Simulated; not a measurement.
The numbers below are computed, except where a source is named.
Mc I, 115 electrons, occupied as [Rn] 5f14 6d10 7s1 7p4 (a chosen configuration; the ground configuration is not known). Level of theory: Dirac Kohn-Sham, PBE, spin-unpolarised, spherical densities, finite nucleus; open shells fill j = l - 1/2 first; Fermi nuclear charge, rms radius 6.1 fm (estimated from 0.836 A^(1/3) + 0.57 fm) (a radial shooting solver on a logarithmic mesh with Libxc functionals).

Unscreened Slater integrals over Kohn-Sham orbitals (cm^-1). Large and small components are both included.

integral          value
F0(7p3/2,7p3/2)   55989
F2(7p3/2,7p3/2)   29672
F0(7p3/2,7p1/2)   64436
G2(7p3/2,7p1/2)   27142
F0(7p3/2,7s1/2)   67411
G1(7p3/2,7s1/2)   25947
F0(7p3/2,6d5/2)   70266
F2(7p3/2,6d5/2)   21395
G1(7p3/2,6d5/2)  8340.7
G3(7p3/2,6d5/2)  6806.0
F0(7p1/2,7p1/2)   80114
F0(7p1/2,7s1/2)   86915
G1(7p1/2,7s1/2)   57764
F0(7p1/2,6d5/2)   94614
G3(7p1/2,6d5/2)   21527
F0(7s1/2,7s1/2)   96194
F0(7s1/2,6d5/2)  108030
G2(7s1/2,6d5/2)   38315
F0(6d5/2,6d5/2)  130830
F2(6d5/2,6d5/2)   69984
F4(6d5/2,6d5/2)   47211

Time and hardware: the run behind this needed 0.33 s of wall time on one thread (processor not recorded).
